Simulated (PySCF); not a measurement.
Order these species by their calculated properties.

Each SMILES stands for a single optimised conformer of the isolated species, non-relativistic unless stated; the electronic structure was computed with PySCF and density fitting.

The conformers computed, where there is a choice (atom-mapped SMILES and torsion angles):
- `[O:1]=[CH:2][c:3]1[cH:4][cH:5][c:6]([CH2:7][S:8][SiH3:9])[s:10]1`: O1–C2–C3–C4 -179°, C5–C6–C7–S8 75°, C6–C7–S8–Si9 64°
- `[CH3:1][C:2]1=[C:3]([S:4][SiH3:5])[C:6](=[S:7])[CH2:8][C:9]1=[O:10]`: C2–C3–S4–Si5 179°
- `[CH2:1]=[C:2]([O:3][Si@@H:4]([F:5])[SiH3:6])[C:7](=[O:8])[OH:9]`: C1–C2–O3–Si4 179°, C2–O3–Si4–F5 175°, C1–C2–C7–O8 180°, H–O9–C7–C2 180°
- `[OH:1][c:2]1[cH:3][cH:4][c:5]([SH:6])[cH:7][c:8]1[S:9][SiH3:10]`: C7–C8–S9–Si10 -86°, H–O1–C2–C3 -175°, H–S6–C5–C4 178°
- `[O:1]=[C:2]([OH:3])[C@@H:4]1[Si@H:5]([F:6])[CH2:7][Si@@H:8]1[OH:9]`: O1–C2–C4–Si5 73°, H–O3–C2–O1 -1°, H–O9–Si8–C7 -88°
- `[CH3:1][S:2][c:3]1[cH:4][s:5][c:6]([SiH2:7][CH:8]=[O:9])[cH:10]1`: C1–S2–C3–C4 0°, S5–C6–Si7–C8 -48°, C6–Si7–C8–O9 -135°
- `[F:1][CH2:2][SiH2:3][NH:4][Si@H:5]([F:6])[C:7]([F:8])([F:9])[F:10]`: F1–C2–Si3–N4 -56°, C2–Si3–N4–Si5 -1°, Si3–N4–Si5–F6 -55°, N4–Si5–C7–F8 -49°

The conformers of `O=C(O)[C@]1(F)C[SiH2]O[SiH2]1`, `O=CO[C@@H]1C[Si@H](F)O[SiH2]1` and `O=C(O)[C@@H]1[SiH2]O[SiH2][C@H]1F` aren't listed.

Question: Rank by HOMO–LUMO gap, highest first (PBE0/pcSseg-1 at GFN2-xTB geometries).
A. `CC1=C(S[SiH3])C(=S)CC1=O`
B. `O=C(O)[C@@H]1[SiH2]O[SiH2][C@H]1F`
C. `O=C(O)[C@]1(F)C[SiH2]O[SiH2]1`
D. `C1[Si@@H](O[SiH2][C@@H]1OC=O)F`
E. `C=C(O[Si@@H](F)[SiH3])C(=O)O`
F. `Oc1ccc(S)cc1S[SiH3]`
G. `O=Cc1ccc(CS[SiH3])s1`

Answer: B (7.91 eV), D (7.71 eV), C (7.47 eV), E (5.58 eV), F (5.24 eV), G (4.77 eV), A (3.57 eV).

Question: Rank by smallest rotational constant, highest first (GFN2-xTB).
A. `O=C(O)[C@@H]1[Si@H](F)C[Si@@H]1O`
B. `C=C(O[Si@@H](F)[SiH3])C(=O)O`
C. `CSc1csc([SiH2]C=O)c1`
D. `O=Cc1ccc(CS[SiH3])s1`

Answer: A (0.831 GHz), B (0.653 GHz), D (0.432 GHz), C (0.340 GHz).

By how much do the two ends of that ranking differ?

By 0.491 GHz, between `O=C(O)[C@@H]1[Si@H](F)C[Si@@H]1O` and `CSc1csc([SiH2]C=O)c1`.

Question: Rank by dipole moment, highest first (PBE0/pcSseg-1 at GFN2-xTB geometries).
A. `Oc1ccc(S)cc1S[SiH3]`
B. `O=Cc1ccc(CS[SiH3])s1`
C. `CC1=C(S[SiH3])C(=S)CC1=O`
D. `C=C(O[Si@@H](F)[SiH3])C(=O)O`
E. `CSC1=CSC([SiH2]C=O)=C1`
F. `[Si@@H]1(O)[C@H](C(O)=O)[Si@H](F)C1`

Answer: D (4.33 D), E (3.65 D), F (2.95 D), B (2.61 D), A (2.15 D), C (1.67 D).

Question: Rank by HOMO energy, highest first (PBE0/pcSseg-1 at GFN2-xTB geometries).
A. `O=C(O)[C@]1(F)C[SiH2]O[SiH2]1`
B. `C=C(O[Si@@H](F)[SiH3])C(=O)O`
C. `CSc1csc([SiH2]C=O)c1`
D. `O=Cc1ccc(CS[SiH3])s1`
E. `O=C(O)[C@@H]1[SiH2]O[SiH2][C@H]1F`
F. `Oc1ccc(S)cc1S[SiH3]`
G. `FC[SiH2]N[Si@H](F)C(F)(F)F`

Answer: F (-6.10 eV), C (-6.28 eV), D (-6.94 eV), B (-7.46 eV), A (-8.02 eV), E (-8.17 eV), G (-8.32 eV).

By how much do the two ends of that ranking differ?

By 2.22 eV, between `Oc1ccc(S)cc1S[SiH3]` and `FC[SiH2]N[Si@H](F)C(F)(F)F`.

Timing: 10 timed runs behind this (PBE0/pcSseg-1 NMR shielding; inputs of 16 to 18 atoms) took 40 to 91 s of wall time each (median 55 s), on one thread of various Arm Neoverse processors. The hosts were shared with other jobs, which can slow a run.
